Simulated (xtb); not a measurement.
xtb input (GFN1-xTB):

```bash
xtb mol.xyz --gfn 1 --sp --chrg 1 --uhf 0
```
mol.xyz:
```
2

Sn    -0.00000000    -0.00000000    -0.99765710
Br     0.00000000     0.00000000     1.42522443
```

Output:

```
           -------------------------------------------------
          |                Calculation Setup                |
           -------------------------------------------------

           -------------------------------------------------
          |                 G F N 1 - x T B                 |
           -------------------------------------------------

        Reference                      10.1021/acs.jctc.7b00118
      * Hamiltonian:
        H0-scaling (s, p, d)           1.850000    2.250000    2.000000
        zeta-weighting                 0.000000
      * Dispersion:
        s8                             2.400000
        a1                             0.630000
        a2                             5.000000
        s9                             0.000000
      * Repulsion:
        kExp                           1.500000
        rExp                           1.000000
      * Coulomb:
        alpha                          2.000000
        third order                    atomic
        anisotropic                    false
      * Halogen bond correction:
        rad-scale                      1.300000
        damping                        0.440000

          ...................................................
          :                      SETUP                      :
          :.................................................:
          :  # basis functions                  20          :
          :  # atomic orbitals                  18          :
          :  # shells                            6          :
          :  # electrons                        10          :
          :  # halogen bonds                     0          :
          :  max. iterations                   250          :
          :  Hamiltonian                  GFN1-xTB          :
          :  restarted?                      false          :
          :  GBSA solvation                  false          :
          :  PC potential                    false          :
          :  electronic temp.          300.0000000     K    :
          :  accuracy                    1.0000000          :
          :  -> integral cutoff          0.2500000E+02      :
          :  -> integral neglect         0.1000000E-07      :
          :  -> SCF convergence          0.1000000E-05 Eh   :
          :  -> wf. convergence          0.2000000E-04 e    :
          :  Broyden damping             0.4000000          :
          :  net charge                          1          :
          :  unpaired electrons                  0          :
          ...................................................

 iter      E             dE          RMSdq      gap      omega  full diag
   1     -5.9103318 -0.591033E+01  0.845E+00    5.05       0.0  T
   2     -5.9198531 -0.952130E-02  0.297E+00    3.45       1.0  T
   3     -5.9254525 -0.559942E-02  0.410E+00    4.75       1.0  T
   4     -5.9418745 -0.164220E-01  0.110E-01    4.10       1.0  T
   5     -5.9418950 -0.205993E-04  0.262E-02    4.08       2.7  T
   6     -5.9418954 -0.382033E-06  0.232E-03    4.08      30.5  T
   7     -5.9418954 -0.114788E-07  0.307E-04    4.08     230.3  T
   8     -5.9418954 -0.140226E-09  0.111E-04    4.08     638.3  T
   9     -5.9418954 -0.259002E-10  0.223E-07    4.08  100000.0  T

   *** convergence criteria satisfied after 9 iterations ***

         #    Occupation            Energy/Eh            Energy/eV
      -------------------------------------------------------------
         1        2.0000           -1.2267275             -33.3810
         2        2.0000           -0.9489337             -25.8218
         3        2.0000           -0.6941202             -18.8880
         4        2.0000           -0.6922090             -18.8360
         5        2.0000           -0.6922090             -18.8360 (HOMO)
         6                         -0.5424290             -14.7602 (LUMO)
         7                         -0.5424290             -14.7602
         8                         -0.4652196             -12.6593
         9                         -0.3844031             -10.4601
        10                         -0.3844031             -10.4601
       ...                                ...                  ...
        18                          0.3180736               8.6552
      -------------------------------------------------------------
                  HL-Gap            0.1497801 Eh            4.0757 eV
             Fermi-level           -0.6173190 Eh          -16.7981 eV

 SCC (total)                   0 d,  0 h,  0 min,  0.003 sec
 SCC setup                      ...        0 min,  0.000 sec (  2.543%)
 Dispersion                     ...        0 min,  0.000 sec (  1.168%)
 classical contributions        ...        0 min,  0.000 sec (  0.778%)
 integral evaluation            ...        0 min,  0.001 sec ( 31.801%)
 iterations                     ...        0 min,  0.001 sec ( 36.933%)
 molecular gradient             ...        0 min,  0.001 sec ( 22.715%)
 printout                       ...        0 min,  0.000 sec (  3.339%)

         :::::::::::::::::::::::::::::::::::::::::::::::::::::
         ::                     SUMMARY                     ::
         :::::::::::::::::::::::::::::::::::::::::::::::::::::
         :: total energy              -5.931625109547 Eh    ::
         :: gradient norm              0.025461797162 Eh/a0 ::
         :: HOMO-LUMO gap              4.075723032235 eV    ::
         ::.................................................::
         :: SCC energy                -5.941895443525 Eh    ::
         :: -> electrostatic           0.136325684716 Eh    ::
         :: repulsion energy           0.010744880200 Eh    ::
         :: dispersion energy         -0.000474546222 Eh    ::
         :: halogen bond corr.         0.000000000000 Eh    ::
         :: add. restraining           0.000000000000 Eh    ::
         :: total charge               1.000000000000 e     ::
         :::::::::::::::::::::::::::::::::::::::::::::::::::::

           -------------------------------------------------
          |                Property Printout                |
           -------------------------------------------------

    * Orbital Energies and Occupations

         #    Occupation            Energy/Eh            Energy/eV
      -------------------------------------------------------------
         1        2.0000           -1.2267275             -33.3810
         2        2.0000           -0.9489337             -25.8218
         3        2.0000           -0.6941202             -18.8880
         4        2.0000           -0.6922090             -18.8360
         5        2.0000           -0.6922090             -18.8360 (HOMO)
         6                         -0.5424290             -14.7602 (LUMO)
         7                         -0.5424290             -14.7602
         8                         -0.4652196             -12.6593
         9                         -0.3844031             -10.4601
        10                         -0.3844031             -10.4601
        11                         -0.3631123              -9.8808
        12                         -0.3631123              -9.8808
        13                         -0.3228048              -8.7840
        14                         -0.3228048              -8.7840
        15                         -0.2927281              -7.9655
        16                         -0.1723002              -4.6885
       ...                                ...                  ...
        18                          0.3180736               8.6552
      -------------------------------------------------------------
                  HL-Gap            0.1497801 Eh            4.0757 eV
             Fermi-level           -0.6173190 Eh          -16.7981 eV
Note: The following floating-point exceptions are signalling: IEEE_DENORMAL
normal termination of xtb

  Mulliken/CM5 charges         n(s)   n(p)   n(d)
     1Sn    0.96549  0.95398   2.016  0.835  0.183
     2Br    0.03451  0.04602   1.935  5.052 -0.021

Wiberg/Mayer (AO) data.
largest (>0.10) Wiberg bond orders for each atom

 ---------------------------------------------------------------------------
     #   Z sym  total        # sym  WBO       # sym  WBO       # sym  WBO
 ---------------------------------------------------------------------------
     1  50 Sn   1.578 --     2 Br   1.578
     2  35 Br   1.578 --     1 Sn   1.578
 ---------------------------------------------------------------------------

Topologies differ in total number of bonds
Writing topology from bond orders to xtbtopo.mol

 dipole moment from electron density (au)
     X       Y       Z
   0.0000  -0.0000  -3.2289  total (Debye):    8.207

           -------------------------------------------------
          | TOTAL ENERGY               -5.931625109547 Eh   |
          | GRADIENT NORM               0.025461797162 Eh/α |
          | HOMO-LUMO GAP               4.075723032235 eV   |
           -------------------------------------------------

------------------------------------------------------------------------
------------------------------------------------------------------------
 total:
 SCF:
```
